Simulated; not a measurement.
A set of 12 reactions (ligand exchange), with CCSD(T)/CBS values in kJ/mol:

```csv
reaction,ΔE
`[SiH3]/N=[C]1/[CH2][GeH2]1` + `N=CF` → `F/C=N/[SiH3]` + `N=[C]1[CH2][GeH2]1`,5.4
`CSB(Cl)Cl` + H–F → `FB(Cl)Cl` + CH₃SH,-46.1
`[SH][GeH2][Cl]` + HBr → `[Cl][GeH2][Br]` + H₂S,-30.5
`C[N](C)[InH2]` + `[AsH3]` → `[AsH2][InH2]` + `CNC`,-49.3
`F[Si]Cl` + HBr → `Cl[Si]Br` + H–F,41.0
`C#[C][Sn]([F])([F])[F]` + NH₃ → `[NH2][Sn]([F])([F])[F]` + `C#C`,6.5
`N=C([SiH3])[SiH2]N` + PH₃ → `N[SiH2]P` + `N=C[SiH3]`,-19.9
`O[SiH]([SiH3])[SeH]` + `BCO` → `BCO[SiH3]` + `O[SiH2][SeH]`,-84.9
`[SiH3][NH][SbH2]` + `N[Si](N)(O)O` → `N[Si](N)(O)O[SiH3]` + `[NH2][SbH2]`,-48.0
`OC(O)[SiH2][SiH3]` + `N=C(F)F` → `FC(F)=N[SiH3]` + `OC(O)[SiH3]`,-47.0
`N[SiH]([SiH3])S` + `O[SiH](O)S` → `O[SiH](O)S[SiH3]` + `N[SiH2]S`,-65.9
`O[SiH2][SnH2][SiH3]` + CH₃NH₂ → `CN[SiH2]O` + `[SiH3][SnH3]`,-44.7
```

Gas-phase electronic energies from the program, PBE0-D4/def2-TZVP geometries. CCSD(T)/CBS adds triple-zeta CCSD(T) − MP2 to the extrapolated MP2 energy (def2 sets, frozen cores). This one scheme is used for every species. Double bonds are as drawn, so ΔE can hold a change between cis and trans. DFT in def2-TZVPP. B3LYP here is the variant with VWN-RPA as its local correlation; programs differ in this. Elements past krypton have def2 core potentials. For As, Br, Ge, In, Sb, Se, Sn outer-core shells are correlated without core-valence functions, which leaves a few kJ/mol of doubt a bond. Scalar relativity is left out up to krypton. One conformer a species, not always the lowest. Close contacts that the SMILES don't draw, and that count in the energies: O···B 1.68 Å in `BCO`.

Problem. Give the mean, mean absolute and largest difference (level minus CCSD(T)/CBS, kJ/mol) for: PBE-D4, PBE0-D4, B3LYP-D4, ωB97X-V, PBE, r2SCAN, PBE0, HF/def2-TZVPP, MP2/def2-TZVPP, SCS-MP2/def2-TZVPP, HF/def2-QZVPP, HF/CBS(def2), MP2/CBS(def2), CCSD/CBS(def2). (Best estimate.)

Solution. The calculation gave: 
| level | mean | mean absolute | largest |
| --- | --- | --- | --- |
| PBE-D4 | 5.7 | 8.5 | 32.9 |
| PBE0-D4 | 2.0 | 6.2 | 19.9 |
| B3LYP-D4 | -1.5 | 3.8 | -10.2 |
| ωB97X-V | -1.7 | 4.1 | -13.2 |
| PBE | 4.0 | 8.3 | 30.0 |
| r2SCAN | -0.5 | 3.7 | -10.3 |
| PBE0 | 0.4 | 6.8 | 17.3 |
| HF/def2-TZVPP | -15.6 | 18.7 | -58.3 |
| MP2/def2-TZVPP | -0.9 | 3.3 | -9.1 |
| SCS-MP2/def2-TZVPP | -2.9 | 5.6 | -11.6 |
| HF/def2-QZVPP | -15.8 | 19.4 | -61.1 |
| HF/CBS(def2) | -15.8 | 19.5 | -61.4 |
| MP2/CBS(def2) | -1.4 | 4.1 | 11.3 |
| CCSD/CBS(def2) | -2.4 | 3.0 | -9.2 |

The largest T1 diagnostic in the set is 0.017, for `C[N](C)[InH2]` (customary mark 0.02).

CCSD(T)/CBS is a level of theory with its own doubt, and the functionals carry their triple-zeta basis error, so these figures describe this set and don't rank the functionals.

Wall-clock times of runs on species here (2 to 14 atoms): PBE-D4/def2-TZVPP single point (46 runs), 0.2 to 3.6 s each on 2 to 4 threads, plus one NVIDIA H100 GPU for one of the runs; wB97X-V/def2-TZVPP single point (46 runs), 0.4 to 13 s each on 2 to 4 threads, plus one NVIDIA H100 GPU for one of the runs; MP2/def2-QZVPP single point (34 runs), 4.7 to 41 s each on 2 to 4 threads, plus one NVIDIA H100 GPU for one of the runs; PBE0-D4/def2-TZVP vibrational analysis (40 runs), 1.2 s to 2.9 min each on 2 to 4 threads. They ran on various AMD EPYC, Arm Neoverse and Intel Xeon processors (where recorded). Some hosts and some GPUs were shared with other jobs. The program was a development build.
